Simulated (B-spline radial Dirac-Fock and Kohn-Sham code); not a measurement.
Kohn-Sham estimates against Dirac-Fock for the levels of Db¹²⁺

System: Db¹²⁺ in the configuration [Rn] 5f7 (tabulated as the ground configuration, which this calculation does not bear out).

The density-functional columns are spherical, spin-unpolarised Dirac-Kohn-Sham results without Breit or QED terms: −ε is minus the orbital energy of the initial state and ΔSCF the difference of two total energies. The reference in the last column comes from Dirac-Fock (average of configuration) total-energy differences with a finite nucleus, the Breit interaction including its frequency dependence, and self-energy and vacuum-polarisation corrections. All numbers are from a B-spline atomic structure program, in eV; a selection of levels is shown. The Kohn-Sham columns are given as differences from the reference. For the 1s level of heavy atoms much of the gap between ΔSCF and the reference is the Breit and QED part, -1186.2 eV here; for other levels the error of the functional can be larger.

```
     level  LDA −ε − DF  LDA ΔSCF − DF  Dirac-Fock
    K (1s)       +221.6        +1203.6    160974.3
   L1 (2s)       -185.9          +12.3     32139.1
L2 (2p1/2)        -78.5         +186.4     31119.5
L3 (2p3/2)       -166.4          +19.1     23645.1
   M1 (3s)       -140.4          -76.5      8713.6
M2 (3p1/2)       -107.3          -37.4      8244.6
M3 (3p3/2)       -114.9          -58.0      6451.0
M4 (3d3/2)        -88.0          -19.7      5737.3
M5 (3d5/2)        -93.0          -28.5      5410.6
   N1 (4s)        -88.7          -58.2      2610.2
N2 (4p1/2)        -75.1          -44.1      2388.9
N3 (4p3/2)        -73.5          -46.2      1886.7
N4 (4d3/2)        -56.9          -28.9      1543.2
N5 (4d5/2)        -56.5          -29.5      1456.8
N6 (4f5/2)        -33.6           -4.6      1003.8
N7 (4f7/2)        -34.2           -5.7       979.8
   O1 (5s)        -39.6          -22.1       819.5
O2 (5p1/2)        -32.2          -14.9       722.5
O3 (5p3/2)        -34.2          -18.5       585.2
O4 (5d3/2)        -21.0           -6.0       439.3
O5 (5d5/2)        -21.0           -6.4       418.2
 O6,7 (5f)        -11.0           +2.1       250.0
   P1 (6s)        -14.1           -3.3       298.1
P2 (6p1/2)         -8.3           +2.1       258.9
P3 (6p3/2)         -7.4           +1.8       222.6
```
